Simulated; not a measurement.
All-electron atom: Np10+ in [Hg] 5f1 6p2. Method: scalar-relativistic Kohn-Sham, PBE, spin-polarised, spherical densities, finite nucleus; open shells are filled with parallel spins first (spin-orbit coupling, left out, can overturn this in heavy ions); Fermi nuclear charge, rms radius 5.7436 fm; computed with a radial shooting solver on a logarithmic mesh with Libxc functionals. Some entries of the table are withheld. Estimate them.

orbital  occ.  eigenvalue (eV)  r(max) (bohr)
1s up       1        -119173.1       0.007973
1s down     1        -119173.0       0.007972
2s up       1        -22499.14        0.04752
2s down     1        -22499.07        0.04752
2p up       3        -18661.23        0.04071
2p down     3        -18661.13        0.04071
3s up       1        -5813.492         0.1346
3s down     1        -5813.268         0.1346
3p up       3        -4750.255         0.1375
3p down     3        -4750.016         0.1375
3d up       5        -3839.743         0.1125
3d down     5        -3839.542         0.1125
4s up       1        -1601.412         0.2994
4s down     1        -1601.191         0.2994
4p up       3        -1253.845         0.3204
4p down     3        -1253.634         0.3204
4d up       5        -908.3223         0.3233
4d down     5        -908.0897         0.3233
4f up       7        -544.2606         0.2802
4f down     7        -543.9699         0.2802
5s up       1        -470.5001         0.6197
5s down     1        -469.6819         0.6196
5p up       3        -361.4753         0.6878
5p down     3        -360.4862         0.6875
5d up       5        -246.8397         0.7720
5d down     5        -245.4912         0.7710
6s up       1        -179.6456          1.258
6s down     1        -176.5169          1.252
6p up       2        -146.2919          1.433
6p down     0        -143.0628          1.432
5f up       1        -138.5142         0.9454
5f down     0        -136.3066         0.9374
6d up       0              (1)            (2)
6d down     0              (3)            (4)
7s up       0         -94.2594          2.323
7s down     0         -92.3390          2.323

Answer. 
(1) 6d up eigenvalue (eV): -109.4919
(2) 6d up r(max) (bohr): 1.708
(3) 6d down eigenvalue (eV): -106.7063
(4) 6d down r(max) (bohr): 1.719

Time and hardware: the calculation behind this took 0.32 s of wall time on one thread (processor not recorded).
